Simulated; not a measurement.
Consider the redistribution: `O[SiH2]/C=[CH]\[GeH2][OH]` + `O[SiH2]O` → `[OH][GeH2][OH]` + `O[SiH2]/C=C\[SiH2]O`.

Calculated with an electronic-structure code (gas phase, PBE0-D4/def2-TZVP geometries, no zero-point term in ΔE). CCSD(T)/CBS is the MP2 limit (def2-TZVPP, def2-QZVPP) plus CCSD(T) − MP2 in def2-TZVPP, frozen cores. Double bonds are as drawn, so ΔE can hold a change between cis and trans. Functionals use def2-TZVPP. B3LYP here is the variant with VWN-RPA as its local correlation; programs differ in this. For Ge outer-core shells are correlated without core-valence functions, which leaves a few kJ/mol of doubt a bond. Scalar relativity is left out up to krypton. Each species was taken in one conformer, which may not be the lowest.

`O[SiH2]/C=[CH]\[GeH2][OH]`:

Cartesian coordinates in Å:
```
O 1.474 -0.376 -1.102
Si 0.231 0.130 -2.071
C -1.245 0.255 -0.964
C -1.204 0.119 0.363
Ge 0.318 -0.224 1.523
O -0.520 -0.093 3.105
H 2.343 0.000 -1.244
H 0.574 1.441 -2.692
H -0.019 -0.843 -3.168
H -2.213 0.446 -1.430
H -2.129 0.205 0.934
H 0.918 -1.636 1.416
H 1.419 0.855 1.478
H 0.053 -0.280 3.851
```

`O[SiH2]O`:

Z-matrix (Å, degrees):
```
Si
O 1 1.642
O 1 1.642 2 113.5
H 1 1.481 2 111.5 3 116.9
H 1 1.481 2 103.8 3 -121.2
H 2 0.958 1 117.7 3 -66.0
H 3 0.958 1 117.7 2 -66.0
```

`[OH][GeH2][OH]`:

Cartesian coordinates in Å:
```
O 0.609 0.374 -1.390
Ge 0.082 -0.485 0.072
O 0.166 0.576 1.490
H -0.111 0.799 -1.861
H -1.370 -0.964 -0.135
H 1.117 -1.573 0.335
H -0.493 1.274 1.488
```

`O[SiH2]/C=C\[SiH2]O`:

```xyz
14

O     0.585    0.238   -1.955
Si   -0.531   -0.892   -1.445
C    -1.361   -0.419    0.155
C    -0.813    0.166    1.227
Si    0.965    0.662    1.528
O     2.014    0.083    0.415
H     0.238    1.057   -2.311
H    -1.598   -1.021   -2.475
H     0.232   -2.156   -1.341
H    -2.430   -0.642    0.194
H    -1.479    0.387    2.066
H     1.380    0.110    2.841
H     0.990    2.152    1.612
H     1.809    0.274   -0.512
```

```csv
level,ΔE (kcal/mol),difference from CCSD(T)/CBS
PBE-D4,11.1,-3.2
PBE0-D4,12.4,-1.9
ωB97X-V,13.0,-1.3
B2PLYP,13.3,-1.0
PBE,11.4,-2.9
PBE0,12.7,-1.6
B3LYP,13.0,-1.3
MP2/def2-TZVPP,14.2,-0.1
CCSD/def2-TZVPP,14.3,0.0
CCSD(T)/def2-TZVPP,13.7,-0.6
HF/def2-QZVPP,15.0,0.7
MP2/def2-QZVPP,14.5,0.2
SCS-MP2/def2-QZVPP,14.3,0.0
HF/CBS(def2),15.0,0.7
MP2/CBS(def2),14.8,0.5
CCSD/CBS(def2),14.9,0.6
CCSD(T)/CBS,14.3,0
```

Largest T1 diagnostic among the species: 0.012.

In def2-TZVPP, CCSD(T) changes the Hartree–Fock value by −1.4 kcal/mol (the triples alone add −0.6 kcal/mol) and MP2 changes it by −1.0 kcal/mol. From PBE to PBE0 (25 % exact exchange), in def2-TZVPP and without D4, ΔE moves by +1.3 kcal/mol.

CCSD(T)/CBS has its own doubt, a few kJ/mol and more with outer-core shells, so smaller differences from it don't rank the levels.

Wall times of runs on species here (7 to 14 atoms): PBE0-D4/def2-TZVPP single point (4 runs), 0.8 to 51 s each on 2 to 4 threads, plus one NVIDIA H100 GPU for 2 of the runs; PBE-D4/def2-TZVPP single point (4 runs), 0.8 to 17 s each on 2 to 4 threads, plus one NVIDIA H100 GPU for 2 of the runs; wB97X-V/def2-TZVPP single point (4 runs), 2.1 to 30 s each on 2 to 4 threads, plus one NVIDIA H100 GPU for 2 of the runs; CCSD(T)/def2-TZVPP single point (4 runs), 6 to 21 s each on 2 to 4 threads, plus one NVIDIA H100 GPU for 2 of the runs; PBE0-D4/def2-TZVP relaxation (4 runs), 6 to 77 s each on 2 to 4 threads, plus one NVIDIA H100 GPU for 2 of the runs; PBE0-D4/def2-TZVP vibrational analysis (2 runs), 27 s each on 2 to 4 threads. They ran on AMD EPYC 7R13 or Arm Neoverse V1 (where recorded). Some hosts and some GPUs were shared with other jobs. The program was a development build.
